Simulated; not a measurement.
Reactions of `O[B]([GeH3])CCl`.

Gas-phase electronic energies from the program, PBE0-D4/def2-TZVP geometries. CCSD(T)/CBS adds triple-zeta CCSD(T) − MP2 to the extrapolated MP2 energy (def2 sets, frozen cores). This one scheme is used for every species, atoms too. Functionals use def2-TZVPP. Open shells (•) are unrestricted, without spin–orbit coupling. Spin–orbit coupling would lower the free atoms: a little for B, C, Cl, O; clearly for Ge. def2 core potentials past Kr. For Ge, Te outer-core shells are correlated without core-valence functions, so the limit isn't a true one: a few kJ/mol of doubt a bond, and 10 to 20 or more in all where bonds break to atoms. Scalar relativity is left out up to krypton. Each species was taken in one conformer, which may not be the lowest. Close contacts that the SMILES don't draw, and that count in the energies: Cl···Al 2.60 Å in `O[B]([AlH2])CCl`.

```
                                                           reaction  ωB97M-V (kcal/mol)
`O[B]([GeH3])CCl` + `C[S][AlH2]` → `C[S][GeH3]` + `O[B]([AlH2])CCl`                18.1
       `O[B]([GeH3])CCl` + `[SiH3]S` → `S[SiH2]CCl` + `O[BH][GeH3]`                 2.4
                     `O[B]([GeH3])CCl` + H₂ → `O[BH][GeH3]` + `CCl`                -2.9
  `O[B]([GeH3])CCl` + `F[SiH]1CN1` → `F[SiH]1C[N]1[GeH3]` + `OBCCl`               -11.2
                  `O[B]([GeH3])CCl` + H–F → `O[B](F)[GeH3]` + `CCl`               -35.3
                                `O[B]([GeH3])CCl` → `ClBC[O][GeH3]`                11.7
     `O[B]([GeH3])CCl` + `C[SiH2]N` → `C[SiH2][NH][GeH3]` + `OBCCl`                -8.1
   `O[B]([GeH3])CCl` + `[GeH3][TeH]` → `[GeH3][Te][GeH3]` + `OBCCl`               -22.2
                             `O[B]([GeH3])CCl` → `OBCCl` + `[GeH2]`                32.4
                `O[B]([GeH3])CCl` → B• + C• + Cl• + Ge• + 6 H• + O•               900.2
```

Task: Give the CCSD(T)/CBS values in the same order. (An estimate is asked.)

Result: the program gave: 19.4, 2.4, -2.8, -11.2, -33.1, 12.9, -7.8, -22.3, 35.4, 900.0 kcal/mol.

Largest T1 diagnostic: 0.014, for B•.

Wall-clock times of runs on species here (2 to 13 atoms): PBE0-D4/def2-TZVPP single point (20 runs), 0.05 to 4 s each; wB97M-V/def2-TZVPP single point (20 runs), 0.15 to 16 s each; PBE0-D4/def2-TZVP relaxation (20 runs), 0.15 to 45 s each; PBE0-D4/def2-TZVP vibrational analysis (16 runs), 0.15 s to 2.9 min each. They ran on 2 to 4 threads of various AMD EPYC, Arm Neoverse and Intel Xeon processors (where recorded). Some hosts were shared, so the times are rough. The program was a development build.
